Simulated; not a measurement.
Cu(CO)(SH) (CHCuOS), relaxed as a singlet with RKS r2SCAN-D4/def2-SVP, starting from the GFN2-xTB geometry. Force threshold 0.02 eV/Å.

Start:

```tsv
atom	x (Å)	y (Å)	z (Å)
Cu1	0.081	0.100	0.190
C2	0.117	1.538	-0.842
O3	0.138	2.455	-1.518
S4	0.070	-1.599	1.510
H5	-0.407	-2.494	0.660
```

| step | energy (eV) | largest force component (eV/Å) | SCF passes |
| --- | --- | --- | --- |
| 1 | -58563.0303 | 0.839 | 28 |
| 2 | -58563.0560 | 0.249 | 32 |
| 3 | -58563.0578 | 0.114 | 32 |
| 4 | -58563.0582 | 0.030 | 33 |
| 5 | -58563.0583 | 0.009 | 33 |

Force components are those of the run's own axes.

End:

Cartesian coordinates in Å:
```
Cu 0.094 0.084 0.244
C 0.114 1.511 -0.833
O 0.122 2.413 -1.532
S 0.081 -1.600 1.547
H -0.411 -2.407 0.575
```

By distances, no bond broke or formed. The bond that changes most is S4–H5, from 1.32 to 1.36 Å (atoms count from 1).

No frequencies were taken in this run, so the end may be a saddle point.

Run time 11 s (4 threads of Arm Neoverse V2 on a shared host).
